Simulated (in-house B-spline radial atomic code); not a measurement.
Ionisation energies along the 23-electron series, configuration [Ar] 3d5, as differences of self-consistent energies. NIST's values go from ground level to ground level; the uncertainty of those that are theory runs from under 0.1 % in few-electron ions to several per cent in heavy many-electron ones. Computed with an all-electron radial atomic-structure program (B-spline basis): non-relativistic Hartree-Fock, average of the configuration, point nuclei.

This level leaves out relativity, spin-orbit splitting included, which matters for heavy ions.

| ion | configuration after | ionisation energy (eV) | IE/(q+1)² (eV) | -ε less Coulomb ΔSCF (eV) | tabulated value (eV) | tabulated kind | computed minus tabulated (eV) |
| --- | --- | --- | --- | --- | --- | --- | --- |
| Pa68+ | [Ar] 3d4 | 8060.3 | 1.693 | 2.7027 | 8040 | tabulated theory | 20 |
| U69+ | [Ar] 3d4 | ? | ? | ? | ? | tabulated theory | ? |
| Np70+ | [Ar] 3d4 | 8510.0 | 1.6882 | 2.7048 | 8480 | tabulated theory | 30 |
| Pu71+ | [Ar] 3d4 | ? | ? | ? | ? | tabulated theory | ? |
| Am72+ | [Ar] 3d4 | 8971.8 | 1.6836 | 2.7068 | 8950 | tabulated theory | 22 |
| Cm73+ | [Ar] 3d4 | 9207.2 | 1.6814 | 2.7077 | 9180 | tabulated theory | 27 |

Question: Fill in the row of U69+.

Answer: ionisation energy (eV): 8283.7; IE/(q+1)² (eV): 1.6905; -ε less Coulomb ΔSCF (eV): 2.7038; tabulated value (eV): 8260; computed minus tabulated (eV): 24.

Question: Fill in the row of Pu71+.

Answer: ionisation energy (eV): 8739.4; IE/(q+1)² (eV): 1.6858; -ε less Coulomb ΔSCF (eV): 2.7058; tabulated value (eV): 8710; computed minus tabulated (eV): 29.

Cost: 12 timed runs behind this took 0.03 to 0.13 s of wall time each (median 0.05 s), on one thread (processor not recorded).
